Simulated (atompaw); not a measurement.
Cutoff test, protactinium, PAW (atompaw)

```json
{
  "Element": "protactinium",
  "Generator": "atompaw 4.2.0.5",
  "Type": "PAW",
  "Functional": "PBE",
  "Relativity": "scalar-relativistic",
  "Frozen core": "[Xe] 4f14 5d10 6s2",
  "Valence charge": "11",
  "Reference configuration": "5f2 6p6 6d1 7s0 7p0 (charge +2)",
  "Partial waves": "7s (bound, empty): rc 3.00 bohr; 7s channel at -0.7 Ry: rc 3.00 bohr; 6p (bound): rc 2.80 bohr; 7p (bound, empty): rc 3.00 bohr; 6d (bound): rc 3.00 bohr; 6d channel at 1.9 Ry: rc 3.00 bohr; 5f (bound): rc 3.00 bohr; 5f channel at 0.25 Ry: rc 1.20 bohr",
  "Local potential": "troulliermartins scheme with l = 4 at 0 Ry, radius 2.65 bohr",
  "Core correction": "smooth core density matched at 1.85 bohr",
  "Augmentation charge": "besselshape compensation charge, radius 2.35 bohr; PAW radius 3.00 bohr; waves and projectors: custom polynom gramschmidtortho"
}
```

The pseudo-atom Hamiltonian at the reference potential is diagonalised in spherical Bessel functions j_l(qr) that vanish at 20 bohr, with q² up to the cutoff. All-electron valence levels (Ry): 7s -1.0750, 6p -2.5869, 7p -0.7342, 6d -1.0289, 5f -1.1080.

Problem. How do the lowest levels (Ry) of each channel move with the cutoff, and are there ghosts?

Solution.

```tsv
cutoff (Ry)	s #1	s #2	p #1	p #2	d #1	d #2	f #1	f #2	Σ f·Δε (mRy)
8	-4.6226	-1.0746	-2.5830	-0.7338	-1.0274	-0.4009	-1.0590	-0.3023	123.1
10	-4.6246	-1.0748	-2.5861	-0.7339	-1.0286	-0.4012	-1.0942	-0.3049	32.5
15	-4.6250	-1.0750	-2.5867	-0.7342	-1.0287	-0.4013	-1.1072	-0.3067	3.1
18	-4.6252	-1.0750	-2.5868	-0.7342	-1.0289	-0.4013	-1.1073	-0.3070	1.6
25	-4.6254	-1.0750	-2.5869	-0.7342	-1.0289	-0.4013	-1.1079	-0.3089	0.3
30	-4.6254	-1.0750	-2.5869	-0.7342	-1.0289	-0.4013	-1.1079	-0.3114	0.1
400	-4.6254	-1.0750	-2.5869	-0.7342	-1.0289	-0.4013	-1.1080	-0.3223	0.0
```

Result: ghost state, extra bound levels that the all-electron valence spectrum of the same l lacks: s at -62.9 eV (a true bound ghost makes a file unfit for plane-wave use); 10 mRy is reached at 12 Ry and 1 mRy at 21 Ry.

The atompaw run behind this needed 15 s of wall time on one thread (processor not recorded).
